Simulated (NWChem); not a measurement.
|  | SMILES | formula | geometry optimised at |
|---|---|---|---|
| A | F[C](F)(F)[GaH2] | CH2F3Ga | PBE0/def2-SVP |
| B | [O]=[Ta]([F])([Cl])[Cl] | TaOCl2F | PBE-D3(BJ)/def2-SVP |
| C | [O]=[Mo]([F])([F])=[S] | MoSOF2 | PBE0/def2-SVP |
| D | FC(C#C)=C=C | C5H3F | PBE-D3(BJ)/def2-SVP |

**Question.** Rank by vertical ionisation energy (ΔSCF), lowest first, as NWChem gives it at BHandHLYP/def2-SVP; def2 core potentials past Kr. Flexible species stand in one conformer each, which need not be the lowest.

**Answer.** D (9.04 eV), C (10.74 eV), A (11.27 eV), B (11.95 eV)
